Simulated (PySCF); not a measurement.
Isomers of C5H14OSi2, one conformer each; single-point electronic energies without zero-point terms and without any empirical dispersion term.

All values: PBE0/pcSseg-1 (PySCF, non-relativistic), each on one gas-phase PBE0-D3(BJ)/def2-SVP geometry that isn't relaxed in the solvent. The solvent is an IEF-PCM continuum (Bondi radii, 1.10 Å for H, scaled by 1.2). The model holds no explicit solvent molecules, cavitation or dispersion.

```json
{"isomer": "`C=CC[Si](C)(C)O[SiH3]`", "relative energy, gas (kcal/mol)": "0.0", "dipole (D)": "1.19"}
{"isomer": "`CCC[Si]1(O[SiH3])CC1`", "relative energy, gas (kcal/mol)": "22.8", "dipole (D)": "0.69"}
{"isomer": "`CCO[Si@@H](C)/C=C/[SiH3]`", "relative energy, gas (kcal/mol)": "43.0", "dipole (D)": "1.49"}
{"isomer": "`CCO[Si@H](C)/C=C\\[SiH3]`", "relative energy, gas (kcal/mol)": "44.3", "dipole (D)": "1.09"}
```

Problem. How do the relative energies look in chloroform (ε = 4.711)?

Solution. 
```json
{"isomer": "`C=CC[Si](C)(C)O[SiH3]`", "relative energy, solvent (kcal/mol)": "0.0", "E(solvent) − E(gas) (kcal/mol)": "-1.9", "dipole in solvent (D)": "1.47"}
{"isomer": "`CCC[Si]1(O[SiH3])CC1`", "relative energy, solvent (kcal/mol)": "23.2", "E(solvent) − E(gas) (kcal/mol)": "-1.5", "dipole in solvent (D)": "0.77"}
{"isomer": "`CCO[Si@@H](C)/C=C/[SiH3]`", "relative energy, solvent (kcal/mol)": "42.6", "E(solvent) − E(gas) (kcal/mol)": "-2.2", "dipole in solvent (D)": "1.81"}
{"isomer": "`CCO[Si@H](C)/C=C\\[SiH3]`", "relative energy, solvent (kcal/mol)": "44.4", "E(solvent) − E(gas) (kcal/mol)": "-1.8", "dipole in solvent (D)": "1.37"}
```

The order is unchanged. Conformers: `[CH2:1]=[CH:2][CH2:3][Si:4]([CH3:5])([CH3:6])[O:7][SiH3:8]` with C1–C2–C3–Si4 -105°, C2–C3–Si4–C5 -57°, C3–Si4–O7–Si8 -30°; `[CH3:1][CH2:2][CH2:3][Si:4]1([O:5][SiH3:6])[CH2:7][CH2:8]1` with C1–C2–C3–Si4 180°, C2–C3–Si4–O5 -179°, C3–Si4–O5–Si6 -175°; `[CH3:1][CH2:2][O:3][Si@@H:4]([CH3:5])/[CH:6]=[CH:7]/[SiH3:8]` with C1–C2–O3–Si4 169°, C2–O3–Si4–C5 67°, O3–Si4–C6–C7 -129°; `[CH3:1][CH2:2][O:3][Si@H:4]([CH3:5])/[CH:6]=[CH:7]\[SiH3:8]` with C1–C2–O3–Si4 171°, C2–O3–Si4–C5 -165°, O3–Si4–C6–C7 33°. `CCO[Si@@H](C)/C=C/[SiH3]` gains most from the continuum, and it has the largest gas-phase dipole. The gains span 0.7 kcal/mol, the gas-phase energies 44.3 kcal/mol.

Timing: 8 timed runs behind this (PBE0/pcSseg-1 NMR shielding; inputs of 22 atoms) took 76 s to 1.7 min of wall time each (median 83 s), on one thread of Arm Neoverse N1. The hosts were shared with other jobs, which can slow a run.
